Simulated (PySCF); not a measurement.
[RaF3]− at several levels of theory

Computed with PySCF 2.14.0 (density fitting, no spin-orbit coupling) at the geometry relaxed with TPSS:

```xyz
4
[RaF3]− (singlet)
Ra    0.0000    0.0000   -0.2509
F     2.3520    0.0000    0.3126
F    -1.1760    2.0369    0.3126
F    -1.1760   -2.0369    0.3126
```

| level | basis | state | HOMO (eV) | gap (eV) | charge on Ra1 (e) | dipole about the centre of mass (D) | largest force component (eV/Å) |
| --- | --- | --- | --- | --- | --- | --- | --- |
| TPSS | Ra CRENBL with ECP78, F def2-SVP | singlet | -1.15 | 3.24 | 0.73 | 4.62 | 0.03 |
| PBE0 | the same | singlet | -2.81 | 5.20 | 0.88 | 4.87 | 0.16 |
| r2SCAN | the same | singlet | -1.38 | 3.69 | 0.84 | 4.78 | 0.06 |
| wB97X | the same | singlet | -5.17 | 8.65 | 0.91 | 4.99 | 0.14 |
| TPSS | Ra CRENBL with ECP78, F def2-TZVP | singlet | -1.68 | 3.75 | 1.22 | 5.16 | 0.42 |
| TPSS | Ra cc-pVDZ-X2C, F x2c-SVPall | singlet | -1.25 | 3.24 | 0.71 | 4.76 | 0.22 |

Charges are Mulliken's, which hang on the basis. The relaxation used the grid (50, 194), these runs (75, 302) or, all-electron (x2c bases, spin-free X2C Hamiltonian), (99, 590).

Task: What does CAM-B3LYP with Ra CRENBL with ECP78, F def2-SVP give here?

Result: state singlet, HOMO (eV) -4.23, gap (eV) 7.04, charge on Ra1 (e) 0.86, dipole about the centre of mass (D) 4.91, largest force component (eV/Å) 0.16. Time: 2.7 s on 2 threads of Intel(R) Xeon(R) Platinum 8375C CPU @ 2.90GHz (Ice Lake), on a shared host, from an already converged density.

In the first row's basis the gap widens with exact exchange: 3.2 to 3.7 eV for TPSS, r2SCAN (none); 5.2 eV for PBE0 (a fixed share); 7.0 to 8.7 eV for CAM-B3LYP, wB97X (rising or full at long range).

No frequency check is given that shows the relaxed geometry to be a minimum.
